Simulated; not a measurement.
Telling isomers of H4N2SiTe apart by their spectra

These gas-phase data were calculated for one isomer of H4N2SiTe at B3LYP-D3(BJ)/def2-SVP (harmonic, unscaled wavenumbers; equilibrium rotational constants with average atomic masses):

* rotational constants: 7.506, 1.418, 1.193 GHz
* all wavenumbers above 1500 cm⁻¹: 3685, 3684, 3580, 3576, 1534, 1514

Candidates:

(1) `[H]/N=[Si](/N)[TeH]`, a singlet
(2) `N[Si@@H]1N[Te]1`, a singlet
(3) `N[Si](N)=[Te]`, a singlet

Problem. Which candidate do the data belong to?

Solution. Candidate (3). No mode falls between 2000 and 2380 cm⁻¹, where the Si–H stretch of (2) would stand. 4 modes lie between 3250 and 3800 cm⁻¹, one for each N–H bond, while (1) has 3.

The same quantities for all candidates:

```tsv
	rotational constants (GHz)	wavenumbers above 1500 cm⁻¹	E above the lowest, B3LYP-D3(BJ)/def2-SVP (kcal/mol)
(1)	7.025, 1.398, 1.168	3691, 3620, 3581, 2115, 1519	39.9
(2)	8.634, 1.558, 1.442	3666, 3567, 3529, 2259, 1530	40.7
(3)	7.506, 1.418, 1.193	3685, 3684, 3580, 3576, 1534, 1514	0.0
```

Harmonic stretches to hydrogen usually lie a few per cent above observed fundamentals. Each candidate is one conformer. Atoms past krypton carry core potentials. Programs: an electronic-structure code.

Timing: 6 timed runs behind this (inputs of 8 atoms) needed 55 s to 6.7 min of wall time each (median 4.3 min), on one thread of AMD EPYC (Zen 3). Launch command: `dft run input.yaml --threads 1 --pin off --max-ram 2610MiB --events-out events.jsonl --progress --plain --runs-dir runs`. The hosts were shared, so the times are rough. The program was a development build.
